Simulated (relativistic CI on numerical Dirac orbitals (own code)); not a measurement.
## Sensitivity of the levels of Cf43+ to α and to the nuclear radius

These numbers are calculated, not measured: Dirac-Coulomb-Breit CI, separate exchange-only KLI orbitals for each configuration, derivatives by finite differences, unscaled Slater integrals, QED left out (own radial code, finite nucleus).

Configurations in the expansion (outside the closed core [Ar] 3d10 4p6 4d10): 4s2 4f9, 4s 4f10, 4f11, 4f10 5s, 4f9 5s2. Levels of other configurations are missing.

With x = (α/α₀)² − 1 an excitation energy changes as ω = ω₀ + qx; K = 2q/ω₀ is the relative enhancement. Terms are leading LS components, so labels can repeat. The field-shift factor is F = δν/δ⟨r²⟩ for the transition from the lowest level.

Lowest level 4s2 4f9 4I°_15/2.

```tsv
Level	ω₀ (cm⁻¹)	q (cm⁻¹)	F (GHz/fm²)
4s2 4f9 4F°_9/2	36147.9	-51.27	0.975
4s2 4f9 4G°_11/2	47319.5	7467	2.3
4s2 4f9 2P°_3/2	65335.3	-1312	1.66
4s2 4f9 2D°_5/2	107167.3	13230	4.78
4s2 4f9 2F°_7/2	118463.0	36060	7.9
4s2 4f9 6H°_13/2	124596.0	140000	21.1
4s2 4f9 6H°_15/2	138886.4	122000	19.4
4s2 4f9 6F°_11/2	148876.4	142900	22.2
4s2 4f9 4F°_7/2	156420.7	138200	21.8
4s2 4f9 6F°_9/2	157891.4	143400	22.5
4s2 4f9 4K°_17/2	168666.5	123300	20.7
4s2 4f9 4M°_21/2	173109.2	122600	21
4s2 4f9 4D°_1/2	175157.8	138500	22.3
```

At this charge energies of transitions that change n are usually good to better than 1 %, and those within a shell (Δn = 0) to a few per cent.

Task: Which transition from the lowest level has the largest |K|?

Result: 4s2 4f9 6H°_13/2 at 124596.0 cm⁻¹, K = 2.25.
